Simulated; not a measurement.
Basis sets compared for Ti(NCS)(NMe2)3 (C7H18N4STi). The state is a singlet with charge 0. Geometry PBE-D4/def2-SVP. The program on 2 threads of AMD EPYC 7R13 on a shared host and a share (18 GiB) of an NVIDIA H100 80GB HBM3; times are rough, and most runs start from earlier orbitals.

```xyz
31

Ti    0.3542   -0.2818    0.0810
N     1.8772   -1.4950    0.4310
C     2.8095   -2.2383    0.6454
S     4.0365   -3.2183    0.9292
N    -1.2921   -1.2184    0.0645
C    -1.2995   -2.4022   -0.7769
C    -2.5177   -0.9980    0.7967
H    -1.4697   -3.3350   -0.1873
H    -0.3229   -2.5190   -1.2966
H    -2.0930   -2.3509   -1.5617
H    -2.4363   -0.0839    1.4167
H    -3.3895   -0.8684    0.1098
H    -2.7648   -1.8563    1.4685
N     0.5256    0.5850   -1.5943
C     1.8149    1.2175   -1.8113
C    -0.3761    0.6651   -2.7201
H     2.3649    0.7655   -2.6715
H     2.4628    1.1032   -0.9140
H     1.7138    2.3115   -2.0141
H    -1.3338    0.1621   -2.4825
H    -0.6046    1.7253   -2.9895
H     0.0528    0.1879   -3.6353
N     0.2224    1.0674    1.4037
C     0.2534    0.5693    2.7679
C     0.1694    2.5066    1.2940
H     1.1396    0.9466    3.3325
H     0.3100   -0.5418    2.7775
H    -0.6602    0.8633    3.3398
H     0.1516    2.8109    0.2293
H    -0.7446    2.9232    1.7838
H     1.0463    2.9969    1.7839
```

Single mean-field runs in def2-TZVP are fitted with def2-universal-jkfit.

Binding counts from free atoms (Ti triplet, N quartet, C triplet, S triplet, H doublet) in the same basis, without a counterpoise term.

```json
{"level": "PBE-D4/def2-SVP", "functions": "293", "energy (Eh)": "-1742.7952", "HOMO (eV)": "-5.19", "LUMO (eV)": "-2.03", "binding per atom (eV)": "4.30", "wall time": "2.1 s"}
{"level": "PBE0-D4/def2-SVP", "functions": "293", "energy (Eh)": "-1742.8698", "HOMO (eV)": "-6.40", "LUMO (eV)": "-1.28", "binding per atom (eV)": "4.17", "wall time": "2.1 s"}
```

**Question.** Estimate the rows for PBE-D4/def2-TZVP (with forces), PBE0-D4/def2-TZVP.

**Answer.** 
```csv
level,functions,energy (Eh),HOMO (eV),LUMO (eV),binding per atom (eV),wall time
PBE-D4/def2-TZVP (with forces),531,-1743.5856,-5.34,-2.19,–,3.3 s
PBE0-D4/def2-TZVP,531,-1743.6496,-6.51,-1.37,4.13,2.3 s
```
